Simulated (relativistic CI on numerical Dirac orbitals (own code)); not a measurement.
Calculated at this level of theory: Dirac-Coulomb-Breit CI, KLI orbitals optimised for each configuration, QED by a radiative potential, unscaled Slater integrals (own radial code, finite nucleus).

CI space (outside the closed core [Ar] 3d10): 4s2 4p6 4d8, 4s2 4p6 4d7 4f, 4s2 4p5 4d9, 4s2 4p5 4d8 4f, 4s 4p6 4d9, 4s 4p6 4d8 4f, 4s2 4p6 4d7 5s, 4s2 4p6 4d6 4f 5s, 4s2 4p6 4d7 5p, 4s2 4p5 4d8 5s, 4s2 4p6 4d7 5f, 4s2 4p6 4d6 5s 5p, 4p6 4d9 4f, 4s2 4p6 4d7 6p, 4s 4p6 4d8 5p, 4p6 4d9 5p, 4p6 4d10, 4p5 4d10 4f, 4p6 4d9 5s, 4p5 4d10 5s, 4p5 4d9 4f 5s. Double excitations out of closed p, d and f shells are left out; levels of such configurations are missing from the list, as are those of other unlisted configurations, and high levels can miss mixing partners.

At this charge energies of transitions that change n are usually good to better than 1 %, and those within a shell (Δn = 0) to a few per cent.

Outline of the computed level scheme of Hs LXV. Lowest level of each configuration: 4s2 4p6 4d8 3F_4 at 0.000 eV; 4s2 4p6 4d7 4f 3G°_4 at 355.211 eV; 4s2 4p5 4d9 3F°_4 at 448.903 eV.

Some strong electric-dipole decays among the lowest 45 levels: 4s2 4p6 4d7 4f 3G°_5 → 4s2 4p6 4d8 3F_4 (1.3e+12 s⁻¹); 4s2 4p6 4d7 4f 3F°_3 → 4s2 4p6 4d8 1D_2 (1.2e+12 s⁻¹); 4s2 4p5 4d9 1D°_2 → 4s2 4p6 4d8 1D_2 (8.8e+11 s⁻¹); 4s2 4p6 4d7 4f 3D°_1 → 4s2 4p6 4d8 1S_0 (6.9e+11 s⁻¹); 4s2 4p5 4d9 3F°_4 → 4s2 4p6 4d8 3F_4 (5.5e+11 s⁻¹); 4s2 4p6 4d7 4f 3F°_4 → 4s2 4p6 4d8 3F_4 (4.7e+11 s⁻¹); 4s2 4p6 4d7 4f 3P°_1 → 4s2 4p6 4d8 1D_2 (4.6e+11 s⁻¹); 4s2 4p6 4d7 4f 3D°_1 → 4s2 4p6 4d8 1D_2 (4.3e+11 s⁻¹).

LS names give the leading component of a level, which can be under half, so a name can repeat, a term be missing and a line seem to break the LS rules.

Timing: the calculation behind this took 4.6 s (wall time) on one thread of Arm Neoverse N1. The host was shared with other jobs, which can slow a run.
